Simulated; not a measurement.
Species: Cr4+. Configuration: [Ne] 3s2 3p5.5 3d2.5 (fractional occupations, a model configuration). All-electron calculation, Dirac Kohn-Sham, PBE, spin-unpolarised, spherical densities, finite nucleus; open shells are shared between the two j in proportion to 2j + 1; Fermi nuclear charge, rms radius 3.6452 fm. Program: a radial shooting solver on a logarithmic mesh with Libxc functionals.

Spin-orbit splittings of the eigenvalues, e(l+1/2) - e(l-1/2), with zeta = 2 splitting/(2l+1) and mean radii in bohr:

shell  occ.  splitting (eV)  zeta (eV)  <r> j=l-1/2  <r> j=l+1/2
2p        6           8.651      5.767       0.2578       0.2606
3p      5.5           1.123     0.7488       0.9111       0.9184
3d      2.5          0.1272    0.05089        1.017        1.020

Timing: the calculation behind this needed 0.11 s (wall time) on one thread (processor not recorded).
